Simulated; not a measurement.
trans-[Cr(NH3)2(acac)2]+ (C₁₀H₂₀CrN₂O₄⁺), 37 atoms. Hardware: 2 threads of AMD EPYC 7R13 on a shared host and a share (18 GiB) of an NVIDIA H100 80GB HBM3.

Correlated methods freeze 21 core orbitals; core or outer-core shells of Cr are correlated, in sets that lack core-valence functions. Single mean-field runs in def2-TZVP are fitted with def2-universal-jkfit.

(1) How many basis functions does each of these runs have, and roughly what does it cost? PBE with 35 % exact exchange/def2-SVP, charge 1 doublet, energy, from earlier orbitals; PBE0-D4/def2-TZVP, charge 2 quintet at the geometry of the charge 1 quartet, energy; PBE with 10 % exact exchange/def2-SVP, charge 1 quartet, energy, from earlier orbitals; PBE0-D4/def2-TZVP, charge 1 quartet, energy, from earlier orbitals; r2SCAN-D4/def2-TZVP, charge 2 quintet at the geometry of the charge 1 quartet, energy, from earlier orbitals; BHLYP-D4/def2-TZVP, charge 0 quintet at the geometry of the charge 1 quartet, energy, from earlier orbitals; PBE with 50 % exact exchange/def2-SVP, charge 1 quartet, energy, from earlier orbitals; PBE-D4/def2-SVP, charge 1 doublet, relaxation, 4 steps; r2SCAN-D4/def2-TZVP, charge 1 doublet, energy, from earlier orbitals; RPA@PBE/def2-SVP, charge 1 quartet, energy, from earlier orbitals; PBE-D4/def2-SVP, charge 1 doublet, energy with a search over starts; r2SCAN-D4/def2-TZVP, charge 0 quintet at the geometry of the charge 1 quartet, energy, from earlier orbitals.

Answers

(1) Other jobs shared the machine, so times can vary by a factor of up to 3.

| run | functions | fitting or Cholesky vectors | wall time | peak host memory (GiB) |
| --- | --- | --- | --- | --- |
| PBE0-D4/def2-TZVP, charge 1 quartet, energy, from earlier orbitals | 661 | 1836 | 4.6 s | 1.1 |
| PBE with 10 % exact exchange/def2-SVP, charge 1 quartet, energy, from earlier orbitals | 355 | 3670 | 4.8 s | 1 |
| RPA@PBE/def2-SVP, charge 1 quartet, energy, from earlier orbitals | 355 | 3670 | 6 s | 1.9 |
| PBE with 50 % exact exchange/def2-SVP, charge 1 quartet, energy, from earlier orbitals | 355 | 3670 | 7 s | 1 |
| r2SCAN-D4/def2-TZVP, charge 2 quintet at the geometry of the charge 1 quartet, energy, from earlier orbitals | 661 | 1836 | 7 s | 1.3 |
| PBE0-D4/def2-TZVP, charge 2 quintet at the geometry of the charge 1 quartet, energy | 661 | 1836 | 8.5 s | 1.2 |
| PBE with 35 % exact exchange/def2-SVP, charge 1 doublet, energy, from earlier orbitals | 355 | 3667 | 9 s | 1.1 |
| r2SCAN-D4/def2-TZVP, charge 0 quintet at the geometry of the charge 1 quartet, energy, from earlier orbitals | 661 | 1836 | 12 s | 1.5 |
| r2SCAN-D4/def2-TZVP, charge 1 doublet, energy, from earlier orbitals | 661 | 1836 | 16 s | 1.5 |
| BHLYP-D4/def2-TZVP, charge 0 quintet at the geometry of the charge 1 quartet, energy, from earlier orbitals | 661 | 1836 | 16 s | 1.3 |
| PBE-D4/def2-SVP, charge 1 doublet, relaxation, 4 steps | 355 | 4053 | 23 s | 1 |
| PBE-D4/def2-SVP, charge 1 doublet, energy with a search over starts | 355 | 4053 | 24 s | 1.4 |
